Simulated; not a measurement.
Reactions of AlClH₃NZn (`[NH2][Zn][AlH][Cl]`).

Calculated with an electronic-structure code (gas phase, PBE0-D4/def2-TZVP geometries, no zero-point term in ΔE). CCSD(T)/CBS adds triple-zeta CCSD(T) − MP2 to the extrapolated MP2 energy (def2 sets, frozen cores). This one scheme is used for every species. Functionals use def2-TZVPP. Scalar relativity is left out up to krypton. One conformer a species, not always the lowest. Close contacts that the SMILES don't draw, and that count in the energies: H···Al 1.99 Å in `B[NH][AlH][Cl]`; Al···Cl 2.46 Å in `Cl[CH2][AlH][Cl]`; Cl···Al 2.51 Å in `F[SiH]([AlH2])[AlH][Cl]`.

```
                                                                         reaction  CCSD(T)/CBS(def2) (kJ/mol)
                    `[NH2][Zn][AlH][Cl]` + `BN` → `B[NH][AlH][Cl]` + `[NH2][ZnH]`                         -38
          `[NH2][Zn][AlH][Cl]` + `FCCCl` → `Cl[CH2][AlH][Cl]` + `[NH2][Zn][CH2]F`                           ?
               `[NH2][Zn][AlH][Cl]` + `N=C=O` → `O=C=[N][AlH][Cl]` + `[NH2][ZnH]`                        -108
        `[NH2][Zn][AlH][Cl]` + `C=CCOCF` → `[NH2][Zn][O]CF` + `C=C[CH2][AlH][Cl]`                         -99
      `[NH2][Zn][AlH][Cl]` + `CO[SiH3]` → `[CH3][AlH][Cl]` + `[NH2][Zn][O][SiH3]`                        -129
           `[NH2][Zn][AlH][Cl]` + `C=CCO` → `C=C[CH2][AlH][Cl]` + `[NH2][Zn][OH]`                           ?
`[NH2][Zn][AlH][Cl]` + `F[SiH2][AlH2]` → `F[SiH]([AlH2])[AlH][Cl]` + `[NH2][ZnH]`                          15
      `[NH2][Zn][AlH][Cl]` + `CC[SiH2]P` → `P[SiH2][AlH][Cl]` + `C[CH2][Zn][NH2]`                          49
              `[NH2][Zn][AlH][Cl]` + `BCOC` → `BC[O][AlH][Cl]` + `[CH3][Zn][NH2]`                           ?
```

Question: Fill in the missing values. (Best estimate.)

Answer: Computed: `[NH2][Zn][AlH][Cl]` + `FCCCl` → `Cl[CH2][AlH][Cl]` + `[NH2][Zn][CH2]F`: +42.0 kJ/mol; `[NH2][Zn][AlH][Cl]` + `C=CCO` → `C=C[CH2][AlH][Cl]` + `[NH2][Zn][OH]`: -94.7 kJ/mol; `[NH2][Zn][AlH][Cl]` + `BCOC` → `BC[O][AlH][Cl]` + `[CH3][Zn][NH2]`: -171.8 kJ/mol.

Largest T1 diagnostic: 0.018, for `N=C=O`.

Wall times of runs on species here (4 to 13 atoms): PBE0-D4/def2-TZVPP single point (25 runs), 0.65 to 4.4 s each on 2 to 4 threads; PBE0-D4/def2-TZVP vibrational analysis (22 runs), 9 s to 2.8 min each on 2 to 4 threads, plus one NVIDIA H100 GPU for one of the runs. They ran on various AMD EPYC, Arm Neoverse and Intel Xeon processors (where recorded). Some hosts and some GPUs were shared with other jobs. The program was a development build.
